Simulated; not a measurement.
All-electron atom: Tl3+ in [Kr] 4d10 4f14 5s1 5p6 5d10 5f1 (not the ground configuration). All-electron calculation, scalar-relativistic Kohn-Sham, PBE, spin-polarised, spherical densities, finite nucleus; open shells are filled with parallel spins first (spin-orbit coupling, left out, can overturn this in heavy ions); Fermi nuclear charge, rms radius 5.4759 fm. Program: a radial shooting solver on a logarithmic mesh with Libxc functionals.

Local quantities along the radius. ELF = 1/(1 + alpha^2) is the electron localisation function; alpha = (tau - tau_W)/tau_unif compares the Pauli kinetic energy density with that of the uniform gas (summed over spins); r v_xc is r times the local exchange-correlation potential of spin up (hartree bohr); -r V(r) is the screened charge that the Kohn-Sham potential of spin up presents (atomic units); 4 pi r^2 rho is in e/bohr. tau is taken from the large components.

r (bohr)     ELF    alpha   r v_xc  -r V(r)  4 pi r^2 rho
0.0009963  0.999  0.02258  -0.1458    80.53         11.60
0.001361   0.999  0.02493  -0.1678    80.33         18.10
0.001859   0.999  0.02871  -0.1980    80.06         27.60
0.00254    0.999  0.03492  -0.2369    79.69         40.84
0.003498   0.998  0.04589  -0.2857    79.18         58.48
0.004779   0.996  0.06566  -0.3404    78.51         78.46
0.006529   0.989   0.1054  -0.3983    77.62         97.72
0.00892    0.964   0.1945  -0.4528    76.46         110.6
0.01219    0.855   0.4124  -0.4957    74.94         112.1
0.01678    0.542   0.9184  -0.5239    72.95         103.8
0.02293    0.335    1.409  -0.5513    70.47         100.9
0.03132    0.471    1.060  -0.6603    67.42         118.9
0.04279    0.712   0.6362  -0.8170    63.70         147.3
0.05845    0.688   0.6729  -0.8996    59.20         148.3
0.0805     0.387    1.259  -0.8964    53.76         122.7
0.11       0.471    1.059   -1.035    47.78         128.9
0.1502     0.713   0.6341   -1.229    41.27         141.1
0.2053     0.443    1.121   -1.157    34.35         98.05
0.2827     0.386    1.262   -1.224    27.22         82.79
0.3862     0.717   0.6288   -1.485    20.66         93.51
0.5276     0.534   0.9343   -1.352    15.09         55.54
0.7207     0.298    1.534   -1.174    10.84         27.28
0.9846     0.627   0.7717   -1.292    7.785         21.44
1.356      0.591   0.8317   -1.175    5.634         11.86
1.852      0.249    1.735  -0.8826    4.475         3.751
2.531      0.029    5.826  -0.6508    3.923        0.8193
3.457      0.016    7.815  -0.5842    3.700        0.3106
4.723      0.014    8.518  -0.5125    3.545        0.1634
6.505      0.003    17.91  -0.4324    3.436       0.03849
8.886      0.000    85.85  -0.2668    3.267      0.002685

On this mesh the ELF has minima near r = 0.023, 0.094, 0.24, 0.72 bohr, which separate the shells, and maxima near 0.050 (0.74), 0.15 (0.71), 0.39 (0.72), 1.2 (0.66).

The run behind this needed 0.41 s of wall time on one thread (processor not recorded).
